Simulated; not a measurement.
Results of a calculation; reference values are marked as such.
Task: Level of theory: scalar-relativistic Kohn-Sham, PBE, spin-polarised, spherical densities, point nucleus; open shells are filled with parallel spins first (spin-orbit coupling, left out, can overturn this in heavy ions) (a radial shooting solver on a logarithmic mesh with Libxc functionals). Each species is in its NIST ground configuration. Rank Rf4+, Ti4+, Hf4+, Zr4+ by radius at which the density is 0.001 e/bohr^3 (bohr), largest first.

Result: Rf4+ 3.05, Zr4+ 2.89, Hf4+ 2.88, Ti4+ 2.52.

Cost: 8 timed runs behind this took 0.15 to 0.53 s of wall time each (median 0.3 s), on one thread (processor not recorded).
